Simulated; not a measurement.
A set of 12 reactions (redistribution), with CCSD(T)/CBS values in kJ/mol:

| reaction | ΔE |
| --- | --- |
| `[SiH3][SiH2][GeH3]` + `N[SiH](N)N` → `N[SiH2][GeH3]` + `N[SiH](N)[SiH3]` | 49.8 |
| `COB(S)Cl` + `[F][InH][Cl]` → `COB(Cl)Cl` + `[F][InH][SH]` | 7.8 |
| `CC[Se][SiH2]C` + `C=[CH][Al]([F])[F]` → `C[SiH2][Al]([F])[F]` + `C=C[Se]CC` | 98.3 |
| `[F][GeH2][SiH2]Cl` + `BOC(N)S` → `NC(S)[SiH2]Cl` + `B[O][GeH2][F]` | -80.4 |
| `CC[BH][AlH][CH3]` + `CN[SiH3]` → `[CH3][AlH][CH3]` + `CCBN[SiH3]` | -259.5 |
| `N=C[SiH]1C=N1` + `BC(C)Br` → `Br[SiH]1C=N1` + `BC(C)C=N` | -99.0 |
| `O[SiH2]S[SiH](Cl)Cl` + `C[SiH2]S[SiH2]Cl` → `C[SiH2]S[SiH](Cl)Cl` + `O[SiH2]S[SiH2]Cl` | -3.5 |
| `NB(F)Cl` + `B[CH2][SnH2][CH3]` → `[CH3][SnH2][B](N)F` + `BCCl` | 183.3 |
| `N[Si@@H](F)O[Si@@H](N)F` + `B[SiH2]N` → `B[SiH](N)F` + `N[SiH2]O[SiH](N)F` | 6.7 |
| `BB(Cl)OC` + `CC[Si]C` → `BB(C)OC` + `CC[Si]Cl` | -50.1 |
| `FC[SiH2][SiH2]F` + `BO[SiH2]C` → `C[SiH2]O[SiH2]F` + `B[SiH2]CF` | 21.6 |
| `[SiH3][CH2][GeH2][Cl]` + `C[Si](N)(F)P` → `[SiH3][CH2][GeH2][PH2]` + `C[Si](N)(F)Cl` | -37.8 |

Computed with an electronic-structure code on PBE0-D4/def2-TZVP structures; ΔE is electronic, products minus reactants. CCSD(T)/CBS is the MP2 limit (def2-TZVPP, def2-QZVPP) plus CCSD(T) − MP2 in def2-TZVPP, frozen cores. This one scheme is used for every species. Functionals use def2-TZVPP. B3LYP here is the variant with VWN-RPA as its local correlation; programs differ in this. def2 core potentials past Kr. For Br, Ge, In, Se, Sn outer-core shells are correlated without core-valence functions, which leaves a few kJ/mol of doubt a bond. Scalar relativity is left out up to krypton. One conformer a species, not always the lowest. Close contacts that the SMILES don't draw, and that count in the energies: Br···B 2.28 Å in `BC(C)Br`.

(1) Give the mean, mean absolute and largest difference (level minus CCSD(T)/CBS, kJ/mol) for: B3LYP-D4, ωB97X-V, ωB97M-V, B2PLYP, PBE, PBE0, B3LYP, MP2/def2-TZVPP, SCS-MP2/def2-TZVPP, CCSD/def2-TZVPP, CCSD(T)/def2-TZVPP, HF/def2-QZVPP, MP2/def2-QZVPP, MP2/CBS(def2). (Best estimate.)

The largest T1 diagnostic in the set is 0.016, for `N=C[SiH]1C=N1` (customary mark 0.02).

CCSD(T)/CBS is a level of theory with its own doubt, and the functionals carry their triple-zeta basis error, so these figures describe this set and don't rank the functionals.

Answers

(1) The program gave:
```tsv
level	mean	mean absolute	largest
B3LYP-D4	-0.1	4.6	11.0
ωB97X-V	-0.4	4.5	-10.4
ωB97M-V	-0.6	2.5	-4.9
B2PLYP	-0.4	2.2	-4.2
PBE	2.6	10.0	24.3
PBE0	1.7	5.8	17.9
B3LYP	0.1	5.1	15.3
MP2/def2-TZVPP	-1.0	3.9	-12.0
SCS-MP2/def2-TZVPP	-1.1	2.1	-9.6
CCSD/def2-TZVPP	-0.2	1.5	-3.1
CCSD(T)/def2-TZVPP	0.4	1.6	-5.0
HF/def2-QZVPP	-1.7	8.9	-30.4
MP2/def2-QZVPP	-1.3	4.2	-12.3
MP2/CBS(def2)	-1.4	4.4	-11.7
```

Wall-clock times of runs on species here (4 to 15 atoms): PBE0-D4/def2-TZVPP single point (48 runs), 1 to 19 s each on 2 to 4 threads, plus one NVIDIA H100 GPU for 5 of the runs; wB97X-V/def2-TZVPP single point (48 runs), 2.3 to 36 s each on 2 to 4 threads, plus one NVIDIA H100 GPU for 5 of the runs; wB97M-V/def2-TZVPP single point (48 runs), 3.2 to 44 s each on 2 to 4 threads, plus one NVIDIA H100 GPU for 5 of the runs; CCSD(T)/def2-QZVPP single point (2 runs), 14 to 24 s each on one NVIDIA H100 GPU, with 2 threads; PBE0-D4/def2-TZVP relaxation (48 runs), 4.7 s to 4 min each on 2 to 4 threads, plus one NVIDIA H100 GPU for 8 of the runs; PBE0-D4/def2-TZVP vibrational analysis (27 runs), 14 s to 4.7 min each on 2 to 4 threads. They ran on various AMD EPYC, Arm Neoverse and Intel Xeon processors (where recorded). Some hosts and some GPUs were shared, and the program was a development build.
